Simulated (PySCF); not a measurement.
**Radial density of Rn²⁺ (radon, charge +2)**

UHF, [Xe] 4f14 5d10 6s2 6p4, high-spin 3P determinant. Computed with PySCF 2.14 in aug-cc-pVDZ-PP with ECP60MDF (5s4p3d, 32 functions), with scalar relativity through the core potential. This is the valence pseudo-density: the core potential removes the inner electrons and smooths the orbitals near the nucleus.

```csv
r (bohr),4πr²ρ (e/bohr),4πr²(ρα − ρβ)
0.00486,1.322e-05,0.0000
0.00817,3.650e-05,0.0000
0.0137,9.647e-05,0.0000
0.0231,0.0002264,0.0000
0.0389,0.0004003,0.0000
0.0654,0.0005374,0.0000
0.110,0.002156,0.0001
0.185,0.02289,0.0005
0.311,0.4556,0.0098
0.524,9.503,0.1795
0.881,24.71,0.0593
1.48,8.299,0.7301
2.49,2.588,0.9503
4.19,0.1619,0.0674
7.05,1.892e-05,0.0000
```

Energies and moments cover only the electrons outside the core potential. Spin-orbit coupling is strong in this species (close to jj coupling), so the high-spin LS determinant is a model state, not a physical level.
